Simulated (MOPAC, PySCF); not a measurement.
C3H3Br, SMILES `C=C=CBr`, neutral singlet in the gas phase. 

Cartesian coordinates (Å):
```xyz
7

C     -1.3706     0.0498     0.0028
C     -0.0790    -0.0874    -0.0059
C      1.2073    -0.2324    -0.0152
Br     2.3918     1.2393     0.0852
H     -1.9285     0.1724    -0.9203
H     -1.9294     0.0469     0.9333
H      1.7083    -1.1886    -0.0799
```
Charge 0, multiplicity 1.

All levels are single points at this geometry (PBE0-D3(BJ)/def2-TZVP); Pople sets use spherical d functions. Orbital energies aren't observables, and empty levels follow the basis.

```tsv
level	HOMO (eV)	LUMO (eV)	gap (eV)	dipole (D)	vertical IE, Delta-SCF (eV)
PBE-D3(BJ)/def2-TZVP in PySCF	-6.11	-2.02	4.09	1.58	9.17
ωB97X-D3(BJ)/def2-TZVP in PySCF	-9.61	1.12	10.73	1.71	9.56
B3LYP/6-311+G** (LANL2DZ on Br) in PySCF	-7.04	-1.26	5.78	1.64	–
B3LYP/6-31G* in PySCF	-6.84	-0.95	5.88	1.78	9.22
B3LYP/LANL2DZ in PySCF	-6.94	-1.08	5.86	1.76	–
M06-2X/6-31G* in PySCF	-8.30	0.13	8.43	1.85	–
HF/3-21G in PySCF	-9.61	3.32	12.93	1.74	–
HF/6-31G* in PySCF	-9.75	3.19	12.93	2.02	8.62
AM1 in MOPAC	-9.97	0.09	10.06	1.53	–
```
